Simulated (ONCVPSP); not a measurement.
# Scattering properties, ONCV potential for Pa

protactinium, optimised norm-conserving Vanderbilt (ONCV), made with ONCVPSP 4.0.1 (PBE, scalar-relativistic). Core [Xe] 4f14 5d10, reference 5f2 6s2 6p6 6d1 7s2. Waves: 6s+7s: rc 2.75 bohr, ncon 3, nbas 7, qcut 4.5 1/bohr, 2 projectors; 6p: rc 2.00 bohr, ncon 4, nbas 9, qcut 4.3 1/bohr, 3 projectors, debl 0.5 Ha; 6d: rc 3.40 bohr, ncon 5, nbas 10, qcut 4 1/bohr, 2 projectors, debl 2.1 Ha; 5f: rc 1.50 bohr, ncon 4, nbas 9, qcut 12.4 1/bohr, 2 projectors, debl 3.6 Ha. Local part: polynomial inside 0.95 bohr (lpopt 5, dvloc0 0 Ha). Core correction: polynomial model core, fcfact 0.94.

In the p channel the program set the typed energies aside and used -0.823, 0.250, 0.750 Ha.

The phase is arctan(r·R′/R) of the radial function R(r), unwrapped; energies in Ha, scanned from -3 to 5 Ha. A pole is an energy at which the radial function vanishes at the test radius. The pseudo phase is shifted by a multiple of π to meet the all-electron one at the reference energy, and phase errors are pseudo minus all-electron; the curves can meet again beyond the range given. Levels narrower than the energy grid can be missing from the lists of poles. Where the grid stepped over a known ghost or core level, its pole and its step of π were put in at the level’s energy.

Q: For each channel, where are the poles, and over which energies does the pseudopotential scatter like the atom?

A:

| channel | radius (bohr) | reference energy (Ha) | poles, all-electron | poles, pseudo | unbroken range about the reference energy with phases within 0.05 rad | phase error 1 Ha above the reference energy (rad) |
| --- | --- | --- | --- | --- | --- | --- |
| s | 2.79 | -0.15 | -1.61, 1.87 | -1.61, 1.44, 2.35 | below 1.4 | -0.011 |
| p | 2.03 | -0.82 | 0.59 | 0.59 | the whole range | +0.000 |
| d | 3.46 | -0.09 | 0.22, 2.40 | -1.06, 0.22, 2.40 | -1.1 to 3.5 | -0.007 |
| f | 1.52 | -0.09 | 1.48 | 1.48 | the whole range | -0.000 |

Note: ghosts flagged at negative energy: s at -375.3 eV, p at -104.5 eV, d at -28.9 eV; GHOST(+) flagged for s at 47.4 eV. A true bound ghost makes a file unfit for plane-wave use.

Phases in the d channel:

```json
{"E (Ha)": "-2.98", "all-electron": "1.433", "pseudo": "4.575"}
{"E (Ha)": "-2.76", "all-electron": "1.427", "pseudo": "4.569"}
{"E (Ha)": "-2.54", "all-electron": "1.420", "pseudo": "4.561"}
{"E (Ha)": "-2.32", "all-electron": "1.411", "pseudo": "4.553"}
{"E (Ha)": "-2.10", "all-electron": "1.401", "pseudo": "4.542"}
{"E (Ha)": "-1.88", "all-electron": "1.388", "pseudo": "4.530"}
{"E (Ha)": "-1.66", "all-electron": "1.373", "pseudo": "4.514"}
{"E (Ha)": "-1.44", "all-electron": "1.353", "pseudo": "4.494"}
{"E (Ha)": "-1.22", "all-electron": "1.326", "pseudo": "4.467"}
{"E (Ha)": "-1.00", "all-electron": "1.286", "pseudo": "1.287"}
{"E (Ha)": "-0.78", "all-electron": "1.221", "pseudo": "1.221"}
{"E (Ha)": "-0.56", "all-electron": "1.085", "pseudo": "1.085"}
{"E (Ha)": "-0.34", "all-electron": "0.624", "pseudo": "0.624"}
{"E (Ha)": "-0.12", "all-electron": "-0.934", "pseudo": "-0.934"}
{"E (Ha)": "0.10", "all-electron": "-1.459", "pseudo": "-1.459"}
{"E (Ha)": "0.32", "all-electron": "-1.637", "pseudo": "-1.637"}
{"E (Ha)": "0.54", "all-electron": "-1.779", "pseudo": "-1.780"}
{"E (Ha)": "0.76", "all-electron": "-2.011", "pseudo": "-2.013"}
{"E (Ha)": "0.98", "all-electron": "-2.806", "pseudo": "-2.817"}
{"E (Ha)": "1.20", "all-electron": "-4.079", "pseudo": "-4.083"}
{"E (Ha)": "1.42", "all-electron": "-4.422", "pseudo": "-4.423"}
{"E (Ha)": "1.64", "all-electron": "-4.548", "pseudo": "-4.548"}
{"E (Ha)": "1.86", "all-electron": "-4.617", "pseudo": "-4.617"}
{"E (Ha)": "2.08", "all-electron": "-4.662", "pseudo": "-4.662"}
{"E (Ha)": "2.30", "all-electron": "-4.698", "pseudo": "-4.698"}
{"E (Ha)": "2.52", "all-electron": "-4.730", "pseudo": "-4.731"}
{"E (Ha)": "2.74", "all-electron": "-4.763", "pseudo": "-4.764"}
{"E (Ha)": "2.96", "all-electron": "-4.801", "pseudo": "-4.803"}
{"E (Ha)": "3.18", "all-electron": "-4.853", "pseudo": "-4.861"}
{"E (Ha)": "3.40", "all-electron": "-4.946", "pseudo": "-4.971"}
{"E (Ha)": "3.62", "all-electron": "-5.187", "pseudo": "-5.331"}
{"E (Ha)": "3.84", "all-electron": "-6.380", "pseudo": "-6.978"}
{"E (Ha)": "4.06", "all-electron": "-7.415", "pseudo": "-7.551"}
{"E (Ha)": "4.28", "all-electron": "-7.627", "pseudo": "-7.688"}
{"E (Ha)": "4.50", "all-electron": "-7.710", "pseudo": "-7.751"}
{"E (Ha)": "4.72", "all-electron": "-7.756", "pseudo": "-7.789"}
{"E (Ha)": "4.94", "all-electron": "-7.786", "pseudo": "-7.817"}
```

Cost: the ONCVPSP run behind this took 11 s on one thread (processor not recorded).
